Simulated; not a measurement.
Results of a calculation; reference values are marked as such.
Po+, 83 electrons, occupied as [Hg] 6p3. Code: a radial shooting solver on a logarithmic mesh with Libxc functionals. Model: scalar-relativistic Kohn-Sham, SCAN, spin-polarised, spherical densities, finite nucleus; open shells are filled with parallel spins first (spin-orbit coupling, left out, can overturn this in heavy ions); meta-GGA in the generalised Kohn-Sham scheme; Fermi nuclear charge, rms radius 5.5628 fm.

Unscreened Slater integrals over Kohn-Sham orbitals (eV). They are taken over the spin-up orbitals.

| integral | value |
|---|---|
| F0(6p,6p) | 9.4985 |
| F2(6p,6p) | 5.1785 |
| F0(6p,6s) | 10.466 |
| G1(6p,6s) | 6.5261 |
| F0(6p,5d) | 11.700 |
| F2(6p,5d) | 3.6473 |
| G1(6p,5d) | 1.3453 |
| G3(6p,5d) | 1.1586 |
| F0(6p,5p) | 12.000 |
| F2(6p,5p) | 2.8131 |
| G0(6p,5p) | 0.46981 |
| G2(6p,5p) | 0.63607 |
| F0(6s,6s) | 11.963 |
| F0(6s,5d) | 14.222 |
| G2(6s,5d) | 2.7888 |
| F0(6s,5p) | 14.761 |
| G1(6s,5p) | 1.1099 |
| F0(5d,5d) | 20.859 |
| F2(5d,5d) | 10.923 |
| F4(5d,5d) | 7.3188 |
| F0(5d,5p) | 23.156 |
| F2(5d,5p) | 11.795 |
| G1(5d,5p) | 14.459 |
| G3(5d,5p) | 9.0253 |
| F0(5p,5p) | 26.558 |
| F2(5p,5p) | 14.349 |

Derived for the open shells (J is the average intra-shell exchange parameter used in DFT+U). 6p: J = F2/5 = 1.036 eV.

The run behind this needed 0.46 s of wall time on one thread (processor not recorded).
